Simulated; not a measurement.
Spin states of Mo(O)F3 ([O]=[Mo]([F])([F])[F]). Each multiplicity (2, 4) was relaxed separately from this start (or a copy with other small noise):

```xyz
5

Mo     0.0851    -0.0514    -0.0820
O      1.1561    -0.0118    -1.3020
F      1.1464    -0.2846     1.2766
F     -1.3780    -0.4673    -0.9433
F     -1.0097     0.8150     1.0507
```

Charge 0. Energies are electronic, without zero-point terms. Only these multiplicities were tried. The multiplicity alone is fixed; the spatial state is the one that the search reached.

Problem. Give the order of the spin states from PBE0/def2-TZVP with def2 ECPs (unrestricted).

Solution. Doublet < quartet. The doublet lies lowest; the quartet follows 72.5 kcal/mol above it.

| state | ΔE (kcal/mol) | <S²> | point group | bonding | Hessian |
|---|---|---|---|---|---|
| doublet | 0.0 | 0.75 | Cs | same bonds, four-coordinate with largest angles of 122° and 110° | minimum |
| quartet | 72.5 | 3.76 | Cs | same bonds, four-coordinate with largest angles of 116° and 116° | minimum |

- doublet: distances Mo1–O2 1.649 Å, Mo1–F3 1.850 Å, Mo1–F4 1.850 Å, Mo1–F5 1.847 Å; angles at Mo1 95, 108, 108, 110, 110, 122°.
- quartet: distances Mo1–O2 1.913 Å, Mo1–F3 1.853 Å, Mo1–F4 1.840 Å, Mo1–F5 1.840 Å; angles at Mo1 78, 113, 115, 115, 116, 116°.

Spin–orbit coupling is left out, which matters for heavy atoms.
